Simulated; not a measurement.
Isolated molecules relaxed with PBE0-D4/def2-TZVP; ΔE leaves out vibrations. CCSD(T)/CBS adds triple-zeta CCSD(T) − MP2 to the extrapolated MP2 energy (def2 sets, frozen cores). DFT in def2-TZVPP. For Se outer-core shells are correlated without core-valence functions, which leaves a few kJ/mol of doubt a bond. Scalar relativity is left out up to krypton. Each species was taken in one conformer, which may not be the lowest.

Consider the redistribution: `[SeH]C1BO1` + `CB(Cl)Cl` → `ClB(Cl)[SeH]` + `CC1BO1`.

```tsv
level	ΔE (kJ/mol)
revPBE	-54.3
r2SCANh	-57.0
MP2/def2-SVP	-71.3
CCSD(T)/def2-TZVPP	-56.3
```

**Question.** What does CCSD(T)/CBS give? (Best estimate.)

**Answer.** The program gave: -58.6 kJ/mol. The listed levels differ from it by 4.3, 1.6, -12.7, 2.3 kJ/mol.

Largest T1 diagnostic among the species: 0.015.

From BLYP to BHLYP (50 % exact exchange), in def2-TZVPP and without D4, ΔE moves by −4.8 kJ/mol. At CCSD(T), def2-SVP lies −11.2 kJ/mol from the extrapolated value and def2-TZVPP +2.3 kJ/mol. Leaving LDA and LC-ωPBE aside and taking each functional with its dispersion term where it has one, the values, not all of them listed here, spread over 7.6 kJ/mol, from PBE-QIDH to BLYP-D4. LDA lies −3.4 kJ/mol from PBE without D4.

CCSD(T)/CBS has its own doubt, a few kJ/mol and more with outer-core shells, so smaller differences from it don't rank the levels.

Wall times of runs on species here (5 to 9 atoms): LC-wPBE/def2-TZVPP single point (3 runs), 1.5 to 3.1 s each; CCSD(T)/def2-SVP single point (4 runs), 1.1 to 5.5 s each; PBE0-D4/def2-TZVP relaxation (4 runs), 19 to 51 s each; PBE0-D4/def2-TZVP vibrational analysis (4 runs), 52 s to 1.8 min each. They ran on 2 to 4 threads of Arm Neoverse V1 or Arm Neoverse V2 (where recorded). Some hosts were shared, and the program was a development build.
